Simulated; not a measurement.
Reaction (formal exchange of groups at a Ga–N bond): `C[N]([SiH3])[GaH2]` + CH₃NH₂ → `N[CH2][GaH2]` + `CN[SiH3]`

Isolated molecules relaxed with PBE0-D4/def2-TZVP; ΔE leaves out vibrations. CCSD(T)/CBS is the MP2 limit (def2-TZVPP, def2-QZVPP) plus CCSD(T) − MP2 in def2-TZVPP, frozen cores. DFT in def2-TZVPP. For Ga outer-core shells are correlated without core-valence functions, which leaves a few kJ/mol of doubt a bond. Scalar relativity is left out up to krypton. One conformer a species, not always the lowest.

| species | r2SCAN energy (Eh) |
| --- | --- |
| `C[N]([SiH3])[GaH2]` | -2311.97869 |
| CH₃NH₂ | -95.83545 |
| `N[CH2][GaH2]` | -2021.25371 |
| `CN[SiH3]` | -386.52710 |

Question: Work out ΔE.

Answer: ΔE = (-2021.25371) + (-386.52710) − (-2311.97869) − (-95.83545) = 0.03333 Eh = +87.5 kJ/mol. CCSD(T)/CBS gives +89.8 kJ/mol.

Largest T1 diagnostic among the species: 0.014.

Leaving LDA and LC-ωPBE aside and taking each functional with its dispersion term where it has one, the values, not all of them listed here, spread over 6.7 kJ/mol, from PBE0-D4 to B97M-V. LDA lies +5.0 kJ/mol from PBE without D4. In def2-TZVPP, CCSD(T) changes the Hartree–Fock value by +10.7 kJ/mol (the triples alone add +2.9 kJ/mol) and MP2 changes it by +13.3 kJ/mol. At CCSD(T), def2-SVP lies +12.4 kJ/mol from the extrapolated value and def2-TZVPP +3.3 kJ/mol.

Wall times of runs on species here (7 to 12 atoms): LC-wPBE/def2-TZVPP single point (2 runs), 1.6 to 3.5 s each; CCSD(T)/def2-SVP single point (4 runs), 0.6 to 8 s each; MP2/def2-QZVPP single point (4 runs), 4.9 to 39 s each; PBE0-D4/def2-TZVP vibrational analysis (4 runs), 25 s to 2.8 min each. They ran on 2 to 4 threads of Arm Neoverse V2 or Intel Xeon 6975P-C (where recorded). Some hosts were shared with other jobs. The program was a development build.
